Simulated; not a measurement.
All-electron atom: No12+ in [Rn] 5f4. Method: scalar-relativistic Kohn-Sham, exchange-only LDA, spin-polarised, spherical densities, point nucleus; open shells are filled with parallel spins first (spin-orbit coupling, left out, can overturn this in heavy ions); computed with a radial shooting solver on a logarithmic mesh with Libxc functionals.

Unscreened Slater integrals over Kohn-Sham orbitals (eV). They are taken over the spin-up orbitals. Empty in this configuration: 6d.

F0(6p,6p): 20.018
F2(6p,6p): 11.038
F0(6p,5f): 22.952
F2(6p,5f): 9.9047
G2(6p,5f): 4.7447
G4(6p,5f): 3.8898
F0(6p,6s): 21.323
G1(6p,6s): 13.352
F0(6p,5d): 23.824
F2(6p,5d): 8.8800
G1(6p,5d): 2.5182
G3(6p,5d): 2.5314
F0(6p,6d): 18.220
F2(6p,6d): 9.6376
G1(6p,6d): 11.278
G3(6p,6d): 7.2737
F0(5f,5f): 29.932
F2(5f,5f): 15.500
F4(5f,5f): 10.423
F6(5f,5f): 7.7797
F0(5f,6s): 25.476
G3(5f,6s): 6.6886
F0(5f,5d): 32.321
F2(5f,5d): 16.535
F4(5f,5d): 11.098
G1(5f,5d): 20.458
G3(5f,5d): 12.919
G5(5f,5d): 9.3391
F0(5f,6d): 20.174
F2(5f,6d): 7.5121
F4(5f,6d): 4.1259
G1(5f,6d): 2.6334
G3(5f,6d): 2.5381
G5(5f,6d): 2.1167
F0(6s,6s): 23.115
F0(6s,5d): 26.705
G2(6s,5d): 4.7426
F0(6s,6d): 19.069
G2(6s,6d): 6.4727
F0(5d,5d): 35.503
F2(5d,5d): 18.828
F4(5d,5d): 12.931
F0(5d,6d): 20.792
F2(5d,6d): 6.5743
F4(5d,6d): 3.2904
G0(5d,6d): 1.3114
G2(5d,6d): 1.7596
G4(5d,6d): 1.5589
F0(6d,6d): 16.956
F2(6d,6d): 9.2892
F4(6d,6d): 6.4624

Derived for the open shells (J is the average intra-shell exchange parameter used in DFT+U). 5f: F4/F2 = 0.672, F6/F2 = 0.502, J = (286 F2 + 195 F4 + 250 F6)/6435 = 1.307 eV.

Cost: the run behind this took 0.39 s of wall time on one thread (processor not recorded).
